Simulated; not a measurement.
`C[Se]BF` and `C[Se][GaH][F]` differ in one element.

PBE0-D4/def2-TZVP geometries, multiplicity 1. Each molecule was computed in one conformer, which needn't be the lowest.

Scalar relativity is left out up to krypton.

```
                                                                                  property  `C[Se]BF`
                                          size of the dipole moment (B3LYP/def2-TZVPP) / D       2.21
                                                         LUMO energy (PBE/def2-TZVPP) / eV      -1.57
ideal-gas entropy at 298 K and 1 bar (rigid rotor, harmonic PBE0-D4/def2-TZVP) / J/(mol·K)        324
                                                       HOMO–LUMO gap (PBE/def2-TZVPP) / eV       4.59
                                                     HOMO energy (ωB97M-V/def2-TZVPP) / eV      -9.38
                                            zero-point energy (PBE0-D4/def2-TZVP) / kJ/mol      140.3
```

Q: What does the change do to each property? (Best estimate.)

A: Computed: 
```tsv
property	`C[Se][GaH][F]`	shift
size of the dipole moment (B3LYP/def2-TZVPP) / D	1.05	-1.16
LUMO energy (PBE/def2-TZVPP) / eV	-1.88	-0.31
ideal-gas entropy at 298 K and 1 bar (rigid rotor, harmonic PBE0-D4/def2-TZVP) / J/(mol·K)	359	35
HOMO–LUMO gap (PBE/def2-TZVPP) / eV	4.13	-0.46
HOMO energy (ωB97M-V/def2-TZVPP) / eV	-9.22	0.16
zero-point energy (PBE0-D4/def2-TZVP) / kJ/mol	124.0	-16.3
```

With PBE0 the HOMO rises by 0.15 eV and the LUMO falls by 0.49 eV, so the gap narrows by about 0.64 eV. PBE moves the HOMO by 0.15 eV and ωB97M-V by 0.16 eV. Dipoles are sizes alone; their direction can turn.

B3LYP here is the variant with VWN-RPA as its local correlation; programs differ in this.

Spin–orbit coupling is left out; it splits and shifts lone-pair levels of the heavy atoms by tenths of an eV.

Positive LUMOs are unbound, so they and the gaps depend on the basis.

Wall-clock times of runs on species here (8 atoms): PBE0-D4/def2-TZVPP single point (2 runs), 2.6 to 3.6 s each; B97M-V/def2-TZVPP single point (2 runs), 6 to 9.5 s each; wB97M-V/def2-TZVPP single point (2 runs), 7.5 to 13 s each; PBE0-D4/def2-TZVP relaxation (2 runs), 22 s to 2 min each; PBE0-D4/def2-TZVP vibrational analysis (2 runs), 93 s to 2.2 min each. They ran on 2 to 4 threads (processor not recorded). The program was a development build.
